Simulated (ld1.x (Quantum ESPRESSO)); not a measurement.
## Cutoff test, magnesium, TM semilocal

* Element: Mg
* Generator: ld1.x (Quantum ESPRESSO) 7.5
* Type: norm-conserving Troullier–Martins (semilocal form)
* Functional: PBE
* Relativity: scalar-relativistic
* Frozen core: [He]
* Valence charge: 10
* Reference configuration: 2s2 2p6 3s1.75 3p0 (charge +0.25)
* Partial waves: 2s (bound): rc 1.05 bohr; 2p (bound): rc 1.25 bohr; 3d channel at -0.15 Ry: rc 1.25 bohr
* Local potential: the d channel
* Core correction: none

Occupied shells without a wave of their own: 3s. They enter only through the test configuration that unscreens the potential.

The pseudo-atom Hamiltonian at the reference potential is diagonalised in spherical Bessel functions j_l(qr) that vanish at 20 bohr, with q² up to the cutoff. All-electron valence levels (Ry): 2s -6.0198, 3s -0.4613, 2p -3.5772, 3p -0.1940.

How do the lowest levels (Ry) of each channel move with the cutoff, and are there ghosts?

```tsv
cutoff (Ry)	s #1	s #2	p #1	p #2	p #3	d #1	Σ f·Δε (mRy)
8	-4.6972	-0.3615	-0.5295	-0.0467	0.0537	0.0029	21125.0
18	-5.8196	-0.4468	-0.9833	-0.0880	0.0292	0.0027	16007.7
30	-5.9980	-0.4678	-1.8275	-0.1354	0.0129	0.0027	10549.0
50	-6.0144	-0.4719	-2.9899	-0.1716	0.0041	0.0027	3534.7
80	-6.0186	-0.4719	-3.5261	-0.1843	0.0014	0.0027	309.6
120	-6.0197	-0.4721	-3.5763	-0.1859	0.0010	0.0027	5.9
180	-6.0198	-0.4721	-3.5768	-0.1859	0.0010	0.0027	2.5
300	-6.0198	-0.4721	-3.5772	-0.1859	0.0010	0.0027	0.1
400	-6.0198	-0.4721	-3.5772	-0.1859	0.0010	0.0027	0.0
```

Result: no extra level below or beside the all-electron valence levels (s, p, d tested); the semilocal form is local in each channel, so this says nothing of the separable form that plane-wave codes build from it; 10 mRy is reached at 120 Ry and 1 mRy at 230 Ry.

Its largest configuration-test error is -555 meV.

The run behind this took 0.87 s on one thread (processor not recorded).
